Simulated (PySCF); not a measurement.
An unknown is described by computed data only.

Formula: C2H6O2Si.

| Item | Value |
| --- | --- |
| Rotational structure | rotational constants A, B, C: 9.965, 2.553, 2.111 GHz [PBE0-D3(BJ)/def2-SVP] |
| NMR, other nuclei | isotropic shieldings of nuclei other than C and H, by class: -140 (1 O), 128 (1 O), 377 (1 Si) ppm [GIAO B3LYP/pcSseg-1] |
| XPS | Si2p3/2 107.8, C1s 291.5, C1s 294.9, O1s 537.9, O1s 539.0, Si1s 1847.7 eV [ΔSCF SCAN, pcX-2 on the ionised atom, pcseg-1 elsewhere, spin-free X2C, 2p3/2 from a spin–orbit splitting computed afterwards within the 2p shell] |
| Triplet | lowest triplet excitation (Tamm–Dancoff): 5.44 eV [TDA wB97X-D/def2-SVPD] |
| 13C NMR | chemical shifts (computed TMS as zero) by class: 178.7 (1 C), 22.4 (1 C) ppm [GIAO B3LYP/pcSseg-1] |
| Polarisability | 57.7 au [wB97X-D/def2-SVPD] |
| UV, strongest line | among the 10 lowest singlet transitions: S4 at 8.28 eV (150 nm, f = 0.100) [TDDFT wB97X-D/def2-SVPD] |
| 1H NMR | chemical shifts (computed TMS as zero) by class: 4.65 (3 H), 2.06 (3 H) ppm [GIAO B3LYP/pcSseg-1] |

Gas-phase values; electronic properties from PySCF, density fitting. Levels stand in brackets. Isolated species at its PBE0-D3(BJ)/def2-SVP geometry (one conformer only). NMR values are class means; diastereotopic atoms form classes of their own.

**Question.** Give a SMILES that accounts for the data.

**Answer.** 2 carbons fall into 2 classes; from least to most shielded: carbon bonded to C and 2 O (178.7 ppm), carbon bonded to C and 3 H (22.4 ppm). Hydrogen classes from least to most shielded: 3 H on a silicon bonded to O and 3 H (4.65 ppm), 3 H on a carbon bonded to C and 3 H (2.06 ppm). The other shieldings belong to: -140 ppm, oxygen bonded to C; 128 ppm, oxygen bonded to C and Si; 377 ppm, silicon bonded to O and 3 H. The core levels belong to: Si2p3/2 107.8 eV, silicon bonded to O and 3 H; C1s 291.5 eV, carbon bonded to C and 3 H; C1s 294.9 eV, carbon bonded to C and 2 O; O1s 537.9 eV, oxygen bonded to C; O1s 539.0 eV, oxygen bonded to C and Si; Si1s 1847.7 eV, silicon bonded to O and 3 H. The optimised geometry has point group Cs and is an asymmetric top. Structure: Si(OAc)H3, `CC(=O)O[SiH3]`. Computed isomers that give other values at the same levels: `C=CO[SiH2]O` (core binding energies: Si2p3/2 108.1, C1s 290.0, C1s 292.2, O1s 538.6, O1s 538.9, Si1s 1848.2 eV); `C1CO[SiH2]O1` (core binding energies: Si2p3/2 108.0, C1s 292.5 (×2), O1s 538.2 (×2), Si1s 1847.9 eV); `COC(=O)[SiH3]` (core binding energies: Si2p3/2 107.2, C1s 292.6, C1s 294.1, O1s 537.8, O1s 539.5, Si1s 1846.9 eV). The assignments are read from this structure; whether some other isomer fits the data as well wasn't checked.

Run times: 7 timed runs behind this (inputs of 11 atoms) took 13 to 48 s of wall time each (median 32 s), on one thread of AMD EPYC or Arm Neoverse V2 (where recorded). Among them: B3LYP/pcSseg-1 NMR shielding, 13 s; TDDFT wB97X-D/def2-SVPD, 29 s; PBE0-D3(BJ)/def2-SVP geometry optimisation, 48 s. This isn't a like-for-like benchmark. Some hosts were shared, so the times are rough.
